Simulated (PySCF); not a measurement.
# Inner-shell spinors of the heavy atoms in SMILES [AsH3+][BH3-], AsBH₆

Cartesian coordinates in Å; atom numbers follow the order of the lines, from 1:
```xyz
8

B    -1.2718   -0.1417    0.0744
As    0.7729   -0.0470    0.0147
H    -1.5854    0.1237   -1.0737
H    -1.5545    0.7102    0.8999
H    -1.4781   -1.2926    0.4200
H     1.5501   -0.3150    1.2812
H     1.5178   -0.9765   -0.9132
H     1.4278    1.2528   -0.3868
```

Calculated values (PySCF 2.14 with density-fitted X2C routines): core levels, PBE0/pcJ-1 (dyall-v2z on As), isolated molecule, Gaussian nuclear model, PBE0-D3(BJ)/def2-SVP geometry.

Spinor energies are not binding energies: they lack relaxation and carry the functional's self-interaction error, while the splittings of deep shells compare well with spectra.

Q: List the spinor energies −ε of As2 between 25 eV and 9 keV with their spin–orbit splittings (2c X2C, spin–orbit coupling included (SNSO)).

A: 
| shell | −ε (eV) | splitting (eV) |
| --- | --- | --- |
| 2s | 1507.7 |  |
| 2p1/2 | 1345.5 | 36.44 |
| 2p3/2 | 1309.1 |  |
| 3s | 199.80 |  |
| 3p1/2 | 144.90 | 5.10 |
| 3p3/2 | 139.80 |  |
| 3d3/2 | 45.89 | 0.73 |
| 3d5/2 | 45.17 |  |

Q: What binding energies does ΔSCF with one localised hole give?

A: 
```tsv
atom	line	binding energy (eV)	−ε less binding energy (eV)	partner line (eV)
As2	3d5/2	50.10	-4.93	3d3/2 50.83
```

−ε falls short of the binding energy where the functional's self-interaction lifts the orbital by more than relaxation lowers the ion. The partner line adds the orbital splitting. Absolute values are off by a few eV, shifts between compounds are better.

Run time: the PySCF run behind this (8 atoms in its input) needed 17 s of wall time on one thread of Intel Xeon Platinum 8488C, with a peak memory of 0.83 GiB. The host was shared, so the time is rough.
